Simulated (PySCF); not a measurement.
**Ionisation energy of Po⁶¹⁺ by level of theory**

Po⁶¹⁺ [Ar] 3d5 (6S) → Po⁶²⁺ [Ar] 3d4 (5D), as a difference of total energies. All numbers are calculated (PySCF 2.14, the spin-free X2C one-electron Hamiltonian (Gaussian nucleus), in an even-tempered Gaussian basis (17 s from 17 bohr⁻², ratio 2.5; 13 p from 22 bohr⁻², ratio 2.5; 7 d from 22 bohr⁻², ratio 2.5; 4 f from 83 bohr⁻², ratio 2.7; 3 g from 120 bohr⁻², ratio 2.7)). Correlated levels: outer shells: [Ne] frozen; virtual orbitals above 40 to 60 times the deepest correlated orbital energy dropped. The calculations carry no spin-orbit coupling.

| method | ionisation energy (eV) |
| --- | --- |
| UHF | 6642.3 |
| LDA | 6636.6 |
| PBE | 6636.2 |
| PBE0 | 6638.2 |
| r2SCAN | 6639.2 |
| PW91 | 6636.7 |
| MN15 | 6630.3 |
| MP2 (outer shells) | 6642.5 |
| SCS-MP2 (outer shells) | 6641.9 |

Spin-orbit coupling is strong in these open shells (close to jj coupling). The scalar numbers leave it out and a first-order estimate fails, so it can dominate the gap to the real levels.

Breit and QED terms and the two-electron picture change are absent.

For comparison: 6557 ± 12 eV (theoretical estimate listed by NIST; NIST Atomic Spectra Database, ionization energies).
